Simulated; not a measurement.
Relaxation of Cl2H4O2Si2 (intended: SMILES O[SiH](O)[SiH](Cl)Cl; all coordinates scaled by 1.20). Method: PBE0/def2-TZVP, restricted as run.

Input:
```yaml
crystal:
  periodic: [false, false, false]
  atoms:
    - { symbol: O, position_ang: [-1.9574, -1.0604, -1.165] }
    - { symbol: Si, position_ang: [-1.0079, 0.0658, 0.2741] }
    - { symbol: O, position_ang: [-1.6129, 2.0279, 0.1173] }
    - { symbol: Si, position_ang: [1.6445, -0.0826, -0.0825] }
    - { symbol: Cl, position_ang: [2.2273, 0.7974, -2.3621] }
    - { symbol: Cl, position_ang: [2.3771, -2.4782, 0.1051] }
    - { symbol: H, position_ang: [-1.6209, -2.178, -0.9418] }
    - { symbol: H, position_ang: [-1.4199, -0.5533, 1.8747] }
    - { symbol: H, position_ang: [-1.0874, 2.5777, 1.0304] }
    - { symbol: H, position_ang: [2.4575, 0.8836, 1.1499] }
basis:
  gaussian: { orbitals: def2-TZVP }
hamiltonian:
  xc: pbe0
magnetization:
  spin_polarized: false
relax:
  f_tol: 0.004
  max_steps: 150
  escape_saddle: false
```

Output:

```
[...]
integrals: 0.22 GiB planned
1550 factors; their error is unknown
mean field: 1.72 GiB planned
mean field evaluation 288: about -44949.2990 eV, gradient 5.2e-5 eV
mean field -44949.29903215 eV, -1651.8562717025 hartree, gradient 1.1e-5 eV, S^2 0.000000; 0 other end points of the search recorded, 0 dependent functions left out
the calculation of the forces begins
reference -44949.29906619 eV, -1651.8562729534 hartree; 41, 41 occupied and 193, 193 virtual orbitals, 1550 factors
relax step  39: F+E_penalty+E_count = -44949.29903215 eV  Δ(F+E_penalty+E_count) = -2.626e-3 eV  max|allowed force component| = 8.608e-2 eV/Å  Δτ_max = 0.0201 Å  (32 SCF iters, accepted)
these checks for a lower state are left out or cut short: starts, cluster_reference, orbital_swaps, neighbouring_geometries, increment
integrals: 0.22 GiB planned
1550 factors; their error is unknown
mean field: 1.72 GiB planned
mean field -44949.29991374 eV, -1651.8563041002 hartree, gradient 1.1e-5 eV, S^2 0.000000; 0 other end points of the search recorded, 0 dependent functions left out
the calculation of the forces begins
reference -44949.29994777 eV, -1651.8563053509 hartree; 41, 41 occupied and 193, 193 virtual orbitals, 1550 factors
relax step  40: F+E_penalty+E_count = -44949.29991374 eV  Δ(F+E_penalty+E_count) = -8.816e-4 eV  max|allowed force component| = 3.112e-2 eV/Å  Δτ_max = 0.0343 Å  (32 SCF iters, accepted)
these checks for a lower state are left out or cut short: starts, cluster_reference, orbital_swaps, neighbouring_geometries, increment
integrals: 0.22 GiB planned
1550 factors; their error is unknown
mean field: 1.72 GiB planned
mean field -44949.30026155 eV, -1651.8563168821 hartree, gradient 1.1e-5 eV, S^2 0.000000; 0 other end points of the search recorded, 0 dependent functions left out
the calculation of the forces begins
reference -44949.30029565 eV, -1651.8563181350 hartree; 41, 41 occupied and 193, 193 virtual orbitals, 1550 factors
relax step  41: F+E_penalty+E_count = -44949.30026155 eV  Δ(F+E_penalty+E_count) = -3.478e-4 eV  max|allowed force component| = 2.501e-2 eV/Å  Δτ_max = 0.0381 Å  (32 SCF iters, accepted)
these checks for a lower state are left out or cut short: starts, cluster_reference, orbital_swaps, neighbouring_geometries, increment
integrals: 0.22 GiB planned
1550 factors; their error is unknown
mean field: 1.72 GiB planned
mean field -44949.30034349 eV, -1651.8563198934 hartree, gradient 1.1e-5 eV, S^2 0.000000; 0 other end points of the search recorded, 0 dependent functions left out
the calculation of the forces begins
reference -44949.30037761 eV, -1651.8563211471 hartree; 41, 41 occupied and 193, 193 virtual orbitals, 1550 factors
relax step  42: F+E_penalty+E_count = -44949.30034349 eV  Δ(F+E_penalty+E_count) = -8.194e-5 eV  max|allowed force component| = 2.325e-2 eV/Å  Δτ_max = 0.0161 Å  (32 SCF iters, accepted)
these checks for a lower state are left out or cut short: starts, cluster_reference, orbital_swaps, neighbouring_geometries, increment
integrals: 0.22 GiB planned
1550 factors; their error is unknown
mean field: 1.72 GiB planned
mean field -44949.30039831 eV, -1651.8563219078 hartree, gradient 1.1e-5 eV, S^2 0.000000; 0 other end points of the search recorded, 0 dependent functions left out
the calculation of the forces begins
reference -44949.30043245 eV, -1651.8563231623 hartree; 41, 41 occupied and 193, 193 virtual orbitals, 1550 factors
relax step  43: F+E_penalty+E_count = -44949.30039831 eV  Δ(F+E_penalty+E_count) = -5.481e-5 eV  max|allowed force component| = 2.047e-2 eV/Å  Δτ_max = 0.0144 Å  (33 SCF iters, accepted)
these checks for a lower state are left out or cut short: starts, cluster_reference, orbital_swaps, neighbouring_geometries, increment
integrals: 0.22 GiB planned
1550 factors; their error is unknown
mean field: 1.72 GiB planned
mean field evaluation 320: about -44949.1536 eV, gradient 3.2e-1 eV
mean field -44949.30042506 eV, -1651.8563228910 hartree, gradient 1.1e-5 eV, S^2 0.000000; 0 other end points of the search recorded, 0 dependent functions left out
the calculation of the forces begins
reference -44949.30045921 eV, -1651.8563241457 hartree; 41, 41 occupied and 193, 193 virtual orbitals, 1550 factors
relax step  44: F+E_penalty+E_count = -44949.30042506 eV  Δ(F+E_penalty+E_count) = -2.675e-5 eV  max|allowed force component| = 1.743e-2 eV/Å  Δτ_max = 0.0051 Å  (34 SCF iters, accepted)
these checks for a lower state are left out or cut short: starts, cluster_reference, orbital_swaps, neighbouring_geometries, increment
integrals: 0.22 GiB planned
1550 factors; their error is unknown
mean field: 1.72 GiB planned
mean field -44949.30044891 eV, -1651.8563237672 hartree, gradient 1.1e-5 eV, S^2 0.000000; 0 other end points of the search recorded, 0 dependent functions left out
the calculation of the forces begins
reference -44949.30048306 eV, -1651.8563250222 hartree; 41, 41 occupied and 193, 193 virtual orbitals, 1550 factors
relax step  45: F+E_penalty+E_count = -44949.30044891 eV  Δ(F+E_penalty+E_count) = -2.384e-5 eV  max|allowed force component| = 8.692e-3 eV/Å  Δτ_max = 0.0044 Å  (32 SCF iters, accepted)
these checks for a lower state are left out or cut short: starts, cluster_reference, orbital_swaps, neighbouring_geometries, increment
integrals: 0.22 GiB planned
1550 factors; their error is unknown
mean field: 1.72 GiB planned
mean field -44949.30045736 eV, -1651.8563240779 hartree, gradient 1.1e-5 eV, S^2 0.000000; 0 other end points of the search recorded, 0 dependent functions left out
the calculation of the forces begins
reference -44949.30049151 eV, -1651.8563253330 hartree; 41, 41 occupied and 193, 193 virtual orbitals, 1550 factors
relax step  46: F+E_penalty+E_count = -44949.30045736 eV  Δ(F+E_penalty+E_count) = -8.452e-6 eV  max|allowed force component| = 6.819e-3 eV/Å  Δτ_max = 0.0034 Å  (33 SCF iters, accepted)
these checks for a lower state are left out or cut short: starts, cluster_reference, orbital_swaps, neighbouring_geometries, increment
integrals: 0.22 GiB planned
1550 factors; their error is unknown
mean field: 1.72 GiB planned
mean field -44949.30045998 eV, -1651.8563241741 hartree, gradient 2.0e-5 eV, S^2 0.000000; 0 other end points of the search recorded, 0 dependent functions left out
the calculation of the forces begins
reference -44949.30049414 eV, -1651.8563254294 hartree; 41, 41 occupied and 193, 193 virtual orbitals, 1550 factors
relax step  47: F+E_penalty+E_count = -44949.30045998 eV  Δ(F+E_penalty+E_count) = -2.620e-6 eV  max|allowed force component| = 4.959e-3 eV/Å  Δτ_max = 0.0019 Å  (24 SCF iters, accepted)
these checks for a lower state are left out or cut short: starts, cluster_reference, orbital_swaps, neighbouring_geometries, increment
integrals: 0.22 GiB planned
1550 factors; their error is unknown
mean field: 1.72 GiB planned
mean field -44949.30046122 eV, -1651.8563242196 hartree, gradient 4.5e-5 eV, S^2 0.000000; 0 other end points of the search recorded, 0 dependent functions left out
the calculation of the forces begins
reference -44949.30049538 eV, -1651.8563254749 hartree; 41, 41 occupied and 193, 193 virtual orbitals, 1550 factors
relax step  48: F+E_penalty+E_count = -44949.30046122 eV  Δ(F+E_penalty+E_count) = -1.237e-6 eV  max|allowed force component| = 2.967e-3 eV/Å  Δτ_max = 0.0005 Å  (21 SCF iters, accepted)
integrals: 0.22 GiB planned
1550 factors; their error is unknown
mean field: 1.72 GiB planned
mean field evaluation 352: about -44949.3005 eV, gradient 4.5e-5 eV
mean field -44949.30046122 eV, -1651.8563242196 hartree, gradient 4.5e-5 eV, S^2 0.000000; 1 other end points of the search recorded, 0 dependent functions left out
the calculation of the forces begins
reference -44949.30049538 eV, -1651.8563254749 hartree; 41, 41 occupied and 193, 193 virtual orbitals, 1550 factors
Total energy: -44949.30049538 eV, -1651.8563254749 hartree
Atom 0 at    -1.634201    -0.786651    -0.710590 Å, force     0.000488    -0.001194    -0.002967 eV/Å
Atom 1 at    -0.770907    -0.009107     0.446195 Å, force     0.000842    -0.000948     0.000056 eV/Å
Atom 2 at    -1.018481     1.613312     0.498102 Å, force    -0.000007     0.002813    -0.000158 eV/Å
Atom 3 at     1.519602    -0.185786    -0.048149 Å, force    -0.000380     0.001092     0.000023 eV/Å
Atom 4 at     1.664584    -0.141813    -2.108376 Å, force    -0.000054    -0.000173     0.000273 eV/Å
Atom 5 at     2.251453    -1.981246     0.630547 Å, force     0.000082    -0.000936    -0.000012 eV/Å
Atom 6 at    -1.363123    -0.661175    -1.623175 Å, force    -0.000742     0.000032     0.002538 eV/Å
Atom 7 at    -1.176486    -0.660991     1.713556 Å, force    -0.000201    -0.000130     0.000040 eV/Å
Atom 8 at    -1.888525     1.940761     0.734654 Å, force     0.000203    -0.000576     0.000304 eV/Å
Atom 9 at     2.416083     0.872596     0.467336 Å, force    -0.000231     0.000020    -0.000099 eV/Å
Dipole moment:    -0.328108     0.301655     0.075748 e Å
```

Vibrations at the relaxed geometry, end of the output:

```
Atom 1 at    -0.770907    -0.009107     0.446195 Å, force     0.000691    -0.001007     0.000211 eV/Å
Atom 2 at    -1.018481     1.613312     0.498102 Å, force    -0.000007     0.002824    -0.000165 eV/Å
Atom 3 at     1.519602    -0.185786    -0.048149 Å, force    -0.000464     0.001085    -0.000103 eV/Å
Atom 4 at     1.664584    -0.141813    -2.108376 Å, force    -0.000045    -0.000243     0.000284 eV/Å
Atom 5 at     2.251453    -1.981246     0.630547 Å, force     0.000191    -0.000931    -0.000002 eV/Å
Atom 6 at    -1.363123    -0.661175    -1.623175 Å, force    -0.000574     0.000061     0.002617 eV/Å
Atom 7 at    -1.176486    -0.660991     1.713556 Å, force    -0.000182    -0.000133     0.000049 eV/Å
Atom 8 at    -1.888525     1.940761     0.734654 Å, force     0.000213    -0.000561     0.000310 eV/Å
Atom 9 at     2.416083     0.872596     0.467336 Å, force    -0.000246     0.000023    -0.000107 eV/Å
Dipole moment:    -0.328114     0.301654     0.075747 e Å
Vibrations: 28.49 77.50 93.07 153.98 212.98 231.10 267.22 332.60 372.20 420.38 536.66 567.53 711.87 751.63 779.25 793.26 839.95 895.76 902.59 960.05 2242.15 2252.83 3893.56 3904.94 cm⁻¹, zero-point energy 1.377560 eV
```

Outcome: the intended bonds are there; minimum. On the way the run lingered on a plateau 2.07 kcal/mol above its end. Bonds are judged by distance (1.2 times the sum of covalent radii, 1.32 for bridging hydrogen, 1.5 where pieces are held stiffly; atoms across a flat four-ring of two O, N, S or halogen bridges, and doubly bridged s-block atoms, are not joined).
